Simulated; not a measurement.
Reactions of `CO[SiH](Cl)OC`.

Program: an electronic-structure code. Geometries: PBE0-D4/def2-TZVP. ΔE: electronic, gas phase. CBS: MP2 limit from def2 TZ/QZ plus the TZ coupled-cluster correction, frozen cores. This one scheme is used for every species. Functionals use def2-TZVPP. Open shells (•) are unrestricted, without spin–orbit coupling. Elements past krypton have def2 core potentials. For Br, I outer-core shells are correlated without core-valence functions, which leaves a few kJ/mol of doubt a bond. Scalar relativity is left out up to krypton. One conformer a species, not always the lowest.

```json
{"reaction": "`CO[SiH](Cl)OC` + HBr → `CO[SiH](Br)OC` + HCl", "PBE-D4 (kcal/mol)": "1.0", "ωB97X-V (kcal/mol)": "1.5"}
{"reaction": "`CO[SiH](Cl)OC` + HI → `CO[SiH](I)OC` + HCl", "PBE-D4 (kcal/mol)": "1.7", "ωB97X-V (kcal/mol)": "3.4"}
{"reaction": "`CO[SiH](Cl)OC` + `[OH][Al]([SH])[SH]` → `C[O][Al]([SH])[SH]` + `CO[SiH](O)Cl`", "PBE-D4 (kcal/mol)": "-0.7", "ωB97X-V (kcal/mol)": "-0.6"}
{"reaction": "`CO[SiH](Cl)OC` + `NBBr` → `CNBBr` + `CO[SiH](O)Cl`", "PBE-D4 (kcal/mol)": "-7.0", "ωB97X-V (kcal/mol)": "-6.2"}
{"reaction": "`CO[SiH](Cl)OC` → `CO[Si]OC` + HCl", "PBE-D4 (kcal/mol)": "56.5", "ωB97X-V (kcal/mol)": "62.6"}
{"reaction": "`CO[SiH](Cl)OC` → `[CH3]`• + `CO[SiH]([O])Cl`•", "PBE-D4 (kcal/mol)": "99.6", "ωB97X-V (kcal/mol)": "102.4"}
{"reaction": "`CO[SiH](Cl)OC` + `C=CC` → `C=CC[SiH](OC)OC` + HCl", "PBE-D4 (kcal/mol)": "24.8", "ωB97X-V (kcal/mol)": "26.0"}
{"reaction": "`CO[SiH](Cl)OC` + H₂O → `CO[SiH](O)Cl` + CH₃OH", "PBE-D4 (kcal/mol)": "-0.8", "ωB97X-V (kcal/mol)": "-0.7"}
{"reaction": "`CO[SiH](Cl)OC` + H₂ → `CO[SiH2]OC` + HCl", "PBE-D4 (kcal/mol)": "22.0", "ωB97X-V (kcal/mol)": "21.6"}
{"reaction": "`CO[SiH](Cl)OC` → `CO[Si]Cl` + CH₃OH", "PBE-D4 (kcal/mol)": "52.4", "ωB97X-V (kcal/mol)": "60.4"}
```

Q: Give the CCSD(T)/CBS values in the same order. (Best estimate.)

A: the program gave: 0.7, 1.9, -0.2, -7.2, 61.0, 103.8, 25.8, 0.1, 22.1, 58.6 kcal/mol.

Largest T1 diagnostic: 0.015, for `CO[SiH]([O])Cl`•.

Wall-clock times of runs on species here (2 to 20 atoms): PBE-D4/def2-TZVPP single point (21 runs), 0.1 to 23 s each on 2 to 4 threads, plus one NVIDIA H100 GPU for 4 of the runs; PBE0-D4/def2-TZVP vibrational analysis (14 runs), 0.15 s to 3.4 min each on 2 to 4 threads. They ran on various AMD EPYC, Arm Neoverse and Intel Xeon processors (where recorded). Some hosts and some GPUs were shared, and the program was a development build.
